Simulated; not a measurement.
Program: an electronic-structure code.

The input (input.yaml):

```yaml
crystal:
  lattice:
    - [7.573114, 0.0, 0.0]
    - [2.524371, 4.372339, 0.0]
    - [0.0, 0.0, 14.676426]
  atoms:
    - { symbol: H, position: [0.1111111, 0.1666667, 0.0681365] }
    - { symbol: H, position: [0.4444444, 0.1666667, 0.0681365] }
    - { symbol: H, position: [0.7777778, 0.1666667, 0.0681365] }
    - { symbol: H, position: [0.1111111, 0.6666667, 0.0681365] }
    - { symbol: H, position: [0.4444444, 0.6666667, 0.0681365] }
    - { symbol: H, position: [0.7777778, 0.6666667, 0.0681365] }
    - { symbol: C, position: [0.1111111, 0.1666667, 0.1430866] }
    - { symbol: C, position: [0.4444444, 0.1666667, 0.1430866] }
    - { symbol: C, position: [0.7777778, 0.1666667, 0.1430866] }
    - { symbol: C, position: [0.1111111, 0.6666667, 0.1430866] }
    - { symbol: C, position: [0.4444444, 0.6666667, 0.1430866] }
    - { symbol: C, position: [0.7777778, 0.6666667, 0.1430866] }
    - { symbol: C, position: [-0.1111111, 0.3333333, 0.1781963], spin: 0.09 }
    - { symbol: C, position: [0.2222222, 0.3333333, 0.1781963], spin: 0.06 }
    - { symbol: C, position: [0.5555556, 0.3333333, 0.1781963], spin: 0.09 }
    - { symbol: C, position: [-0.1111111, 0.8333333, 0.1781963], spin: 0.09 }
    - { symbol: C, position: [0.2222222, 0.8333333, 0.1781963], spin: 0.06 }
    - { symbol: C, position: [0.5555556, 0.8333333, 0.1781963], spin: 0.06 }
    - { symbol: C, position: [-0.11094512, 0.33309604, 0.2892577] }
    - { symbol: C, position: [0.22184467, 0.33419843, 0.28732009] }
    - { symbol: C, position: [0.55553935, 0.33336812, 0.28914312] }
    - { symbol: C, position: [-0.11127014, 0.83357624, 0.28927875] }
    - { symbol: C, position: [0.22185124, 0.83303723, 0.28733481] }
    - { symbol: C, position: [0.5562979, 0.83275716, 0.28743959] }
    - { symbol: C, position: [0.00036941, -0.00069546, 0.31301399], spin: 0.34 }
    - { symbol: C, position: [0.33333106, -1.523e-05, 0.32057452] }
    - { symbol: C, position: [0.66667847, -0.00048737, 0.31304461], spin: 0.34 }
    - { symbol: C, position: [0.00032769, 0.50018435, 0.31299086], spin: 0.34 }
    - { symbol: C, position: [0.33236412, 0.50075066, 0.31247317], spin: 0.33 }
    - { symbol: C, position: [0.66688528, 0.50031786, 0.31304894], spin: 0.34 }
    - { symbol: H, position: [0.33322498, 1.00007705, 0.39552924] }
magnetization:
  spin_polarized: true
basis:
  ecutwfc: 420.0
kpoints:
  mp_grid: { grid: [2, 3, 1] }
hamiltonian:
  xc: pbe
  pseudopotentials: { kind: paw, paw: { folder: soft_1 } }
scf:
  occupations: { method: fermi_dirac, width: 0.05 }
  lower_state_search: "off"
  max_iter: 57
neb:
  images: 5
  f_tol: 0.05
  initial_path: idpp
  max_iterations: 8
  spring: -5.0
  constraints:
    - { sites: [0, 1, 2, 3, 4, 5, 6, 7, 8, 9, 10, 11, 12, 13, 14, 15, 16, 17] }
  final_atoms:
    - { symbol: H, position: [0.1111111, 0.1666667, 0.0681365] }
    - { symbol: H, position: [0.4444444, 0.1666667, 0.0681365] }
    - { symbol: H, position: [0.7777778, 0.1666667, 0.0681365] }
    - { symbol: H, position: [0.1111111, 0.6666667, 0.0681365] }
    - { symbol: H, position: [0.4444444, 0.6666667, 0.0681365] }
    - { symbol: H, position: [0.7777778, 0.6666667, 0.0681365] }
    - { symbol: C, position: [0.1111111, 0.1666667, 0.1430866] }
    - { symbol: C, position: [0.4444444, 0.1666667, 0.1430866] }
    - { symbol: C, position: [0.7777778, 0.1666667, 0.1430866] }
    - { symbol: C, position: [0.1111111, 0.6666667, 0.1430866] }
    - { symbol: C, position: [0.4444444, 0.6666667, 0.1430866] }
    - { symbol: C, position: [0.7777778, 0.6666667, 0.1430866] }
    - { symbol: C, position: [-0.1111111, 0.3333333, 0.1781963] }
    - { symbol: C, position: [0.2222222, 0.3333333, 0.1781963] }
    - { symbol: C, position: [0.5555556, 0.3333333, 0.1781963] }
    - { symbol: C, position: [-0.1111111, 0.8333333, 0.1781963] }
    - { symbol: C, position: [0.2222222, 0.8333333, 0.1781963] }
    - { symbol: C, position: [0.5555556, 0.8333333, 0.1781963] }
    - { symbol: C, position: [-0.11112733, 0.33336812, 0.28914312] }
    - { symbol: C, position: [0.2223882, 0.33309604, 0.2892577] }
    - { symbol: C, position: [0.55517799, 0.33419843, 0.28732009] }
    - { symbol: C, position: [-0.11036878, 0.83275716, 0.28743959] }
    - { symbol: C, position: [0.22206318, 0.83357624, 0.28927875] }
    - { symbol: C, position: [0.55518456, 0.83303723, 0.28733481] }
    - { symbol: C, position: [1.179e-05, -0.00048737, 0.31304461] }
    - { symbol: C, position: [0.33370273, -0.00069546, 0.31301399] }
    - { symbol: C, position: [0.66666438, -1.523e-05, 0.32057452] }
    - { symbol: C, position: [0.0002186, 0.50031786, 0.31304894] }
    - { symbol: C, position: [0.33366101, 0.50018435, 0.31299086] }
    - { symbol: C, position: [0.66569744, 0.50075066, 0.31247317] }
    - { symbol: H, position: [0.6665583, 1.00007705, 0.39552924] }
  order_check: true
```

Command:

```bash
$ dft run input.yaml --threads 2 --pin off --max-ram 5120MiB --backend cpu --events-out ev --progress --plain --runs-dir out
```

Question: What does the program answer?

Answer: The input was rejected before any iteration.

```
Error: invalid value for `neb.spring`: must be finite and > 0; got -5 eV/Å²
```

Time and hardware: the PBE path search behind this (31 atoms in its input) lasted 0.06 s of wall time on 2 threads of Intel Xeon at 2.5 GHz (Skylake/Cascade Lake). The host was shared with other jobs. The program was a development build.
